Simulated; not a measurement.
Po IV, 81 electrons, occupied as [Xe] 4f14 5d9.5 6s2 6p1.5 (fractional occupations, a model configuration). All-electron calculation, scalar-relativistic Kohn-Sham, r2SCAN, spin-polarised, spherical densities, finite nucleus; open shells are filled with parallel spins first (spin-orbit coupling, left out, can overturn this in heavy ions); meta-GGA in the generalised Kohn-Sham scheme; Fermi nuclear charge, rms radius 5.5628 fm. Program: a radial shooting solver on a logarithmic mesh with Libxc functionals.

Normalised radial functions P(r) = r R(r), r in bohr:

```
   r/bohr * 5d down, o 6p down, + 6d up (the largest magnitude, 1.06, reaches the edge; | marks zero, & curves that meet)
 0.001517                             &
 0.002072                             &
 0.002831                             &
 0.003867                             &
 0.005241                             &
  0.00716                             &o
 0.009782                             &o
  0.01336                             & o
  0.01811                             +*o
  0.02474                             +* o
   0.0338                             |+ &
  0.04618                             | +o *
  0.06259                             |o +   *
   0.0855                           o |  +     *
   0.1168                        o    |  +     *
   0.1596                          o  |+ *
   0.2163                      *    + | o
   0.2955               *        +    |      o
   0.4037                   *      +  |  o
   0.5514                       o     | +   *
   0.7534                   o         |       +             *
    1.021                          o  |      +                   *
    1.395                             +          o         *
    1.906                   +         |         *        o
    2.603             +               |  *             o
    3.528              +              |*       o
     4.82                     +       * o
    6.585                          +  &
    8.996                             &
```

5d down: eigenvalue -65.168 eV, 2 radial nodes at r = 0.177, 0.500 bohr, <r> = 1.15 bohr, 90 % of the charge inside 1.70 bohr. 6p down (empty): eigenvalue -29.421 eV, 4 radial nodes at r = 0.0671, 0.192, 0.452, 1.09 bohr, <r> = 2.29 bohr, 90 % of the charge inside 3.27 bohr. 6d up (empty): eigenvalue -16.279 eV, 3 radial nodes at r = 0.176, 0.489, 1.41 bohr, <r> = 3.25 bohr, 90 % of the charge inside 4.74 bohr.

Run time: the calculation behind this took 0.28 s of wall time on one thread of Arm Neoverse V2. The host was shared with other jobs, which can slow a run.
